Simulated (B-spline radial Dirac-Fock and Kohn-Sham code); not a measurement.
**The N4-O23O23 Auger spectrum of Am⁶⁺**

System: Am⁶⁺, [Rn] 5f3.

Calculated with a radial B-spline solver, using Dirac-Fock energy differences between relaxed states, corrected for Breit and QED terms. The two-hole levels come from diagonalising the Coulomb interaction among the jj configurations; intensities are independent-particle Coulomb rates. Kinetic energies are from the vacuum level. Correlation and solid-state effects are left out. Open outer shells are spectators and are not coupled to the holes.

| kinetic energy (eV) | J | leading jj holes (weight) | leading LS term (weight) |
| --- | --- | --- | --- |
| 170.7 | 0 | O2O2 (1.00) | ³P0 (0.63) |
| 241.0 | 2 | O2O3 (1.00) | ¹D2 (0.69) |
| 243.9 | 1 | O2O3 (1.00) | ³P1 (1.00) |
| 306.1 | 0 | O3O3 (1.00) | ¹S0 (0.63) |
| 311.8 | 2 | O3O3 (1.00) | ³P2 (0.69) |

The intensity is shared as follows: 241.0 eV 64.0 %, 311.8 eV 18.9 %, 170.7 eV 15.0 %, 243.9 eV 1.1 %, 306.1 eV 1.0 %.

The strongest line, by its leading LS label ¹D2, lies at 241.0 eV. The mean weight of the leading component is 1.00 in jj and 0.73 in LS coupling, so jj labels describe these levels better.
